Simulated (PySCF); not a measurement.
# Vertical excitation energies

ZnMe2(bpy), C12H14N2Zn (singlet state).
Bonds: Zn1–C2, Zn1–C6, Zn1–N10, Zn1–N21, N10–C11, N10–C15, C11–C12, C12–C13, C13–C14, C14–C15, C15–C16, C16–C17, C16–N21, C17–C18, C18–C19, C19–C20, C20–N21. Hydrogens: H3, H4, H5 on C2; H7, H8, H9 on C6; H22 on C11; H23 on C12; H24 on C13; H25 on C14; H26 on C17; H27 on C18; H28 on C19; H29 on C20.

Method: PySCF 2.14.0, density-fitted response routines, TDDFT PBE0/def2-SVPD, vertical, gas phase, core orbitals frozen in the response. Geometry: PBE0-D3(BJ)/def2-SVP; no solvent, vibrations or thermal averaging.

Problem. Predict the UV-vis stick spectrum at this level.

Solution. 

```tsv
state	E (eV)	λ (nm)	f	|μ| (D)	main configurations (H = HOMO, L = LUMO)
S1	2.39	518.7	0.044	2.20	H→L (100%)
S2	2.96	418.7	0.0094	0.91	H-1→L (99%)
S3	3.04	407.9	0.011	0.97	H→L+1 (100%)
S4	3.43	361.9	0.0081	0.79	H→L+2 (99%)
S5	3.69	336.4	0.0032	0.48	H-1→L+1 (99%)
S6	4.05	305.9	0.0000	0.03	H-1→L+2 (95%)
S7	4.45	278.4	0.0000	0.01	H-3→L (93%)
S8	4.55	272.6	0.0004	0.14	H→L+3 (97%)
S9	4.64	267.1	0.381	4.65	H-2→L (83%)
S10	5.07	244.3	0.018	0.96	H→L+4 (95%)
S11	5.13	241.7	0.108	2.36	H-2→L+1 (75%), H-2→L (10%)
S12	5.16	240.2	0.0001	0.07	H-1→L+3 (56%), H-3→L+1 (39%)
S13	5.30	233.7	0.0000	0.02	H-3→L+1 (54%), H-1→L+3 (40%)
S14	5.34	232.4	0.0060	0.54	H-2→L+2 (55%), H-4→L (32%)
S15	5.39	230.2	0.0000	0.02	H→L+5 (87%)
```

Triplets (Tamm–Dancoff): T1 2.20 eV, H→L (99%); T2 2.79 eV, H-1→L (96%); T3 2.97 eV, H→L+1 (98%); T4 3.32 eV, H→L+2 (52%), H-2→L (37%).

The lowest singlet comes at 519 nm (231 kJ/mol) in the visible; it is of moderate strength; its leading configuration is HOMO→LUMO (100%). The strongest level in the table is S9 at 4.64 eV (267 nm, f = 0.381). For S1 the Löwdin share of zinc is 17% in HOMO and at most 11% in LUMO; for S9 the Löwdin share of zinc is at most 11% in HOMO-2 and at most 11% in LUMO. The oscillator strengths of these states sum to 0.589; summed over the whole spectrum of an exact calculation they would give the number of electrons, 130 (Thomas–Reiche–Kuhn). The listed states span 3.00 eV, and the widest gap between neighbours is 0.57 eV (S1 to S2). Orbital energies (eV): HOMO-3 -8.15, HOMO-2 -7.63, HOMO-1 -6.21, HOMO -5.45, LUMO -2.31, LUMO+1 -1.61, LUMO+2 -1.20. 3 computed singlets (S1 to S3) lie in the visible range (380 to 750 nm), the largest f among them at 519 nm, f = 0.044; light of that wavelength is green, and its complementary colour is purple; a Tamm–Dancoff triplet lies at 563 nm, without intensity as long as spin–orbit coupling is left out. Only the lowest 15 singlets were computed, as vertical energies without vibronic structure.

Timing: the TDDFT PBE0/def2-SVPD run behind this (29 atoms in its input) took 2.7 min of wall time on 2 threads of Intel Xeon 6975P-C, with a peak memory of 3.4 GiB. The host was shared, so the time is rough.
